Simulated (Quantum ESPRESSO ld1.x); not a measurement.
The uranium ion U58+, 34 electrons, occupied as [Ar] 3d10 4s2 4p4.

Method: scalar-relativistic Kohn-Sham, LDA (Slater exchange, Perdew-Zunger correlation), spin-polarised, spherical densities, point nucleus; open shells are filled with parallel spins first; computed with ld1.x of Quantum ESPRESSO 7.5.

Energy parts (hartree):
total: -25239.905
kinetic: 30170.268
electron-nucleus: -59417.061
Hartree: 4329.447
exchange-correlation: -322.557

Orbitals (lengths in bohr, moments of r in powers of bohr; <r^-3> diverges for s and p1/2; r(max) is where P^2 peaks; r(90%) holds 90 % of the orbital's charge):
orbital  occ.  eigenvalue (hartree)  r(90%)  r(max)  <r^-3>
1s up       1              -4388.13  0.0253  0.0081       -
1s down     1              -4388.01  0.0253  0.0081       -
2s up       1              -920.427  0.0894   0.048       -
2s down     1              -920.355  0.0894   0.048       -
2p up       3              -785.467  0.0872   0.041   47650
2p down     3              -785.372  0.0872   0.041   47640
3s up       1              -318.873   0.213   0.135       -
3s down     1              -318.771   0.213   0.135       -
3p up       3              -281.047   0.222   0.138   12030
3p down     3              -280.934   0.222   0.138   12040
3d up       5              -249.665   0.207   0.112    1345
3d down     5              -249.562   0.207   0.112    1346
4s up       1              -154.162   0.409   0.287       -
4s down     1              -153.781   0.409   0.287       -
4p up       3              -140.023   0.430   0.301    4220
4p down     1              -139.642   0.430   0.301    4221

The highest occupied level is 4p down at -3799.8 eV. The density falls to 0.001 e/bohr^3 at r = 0.78 bohr.

Cost: the run behind this took 0.69 s of wall time on one thread (processor not recorded).
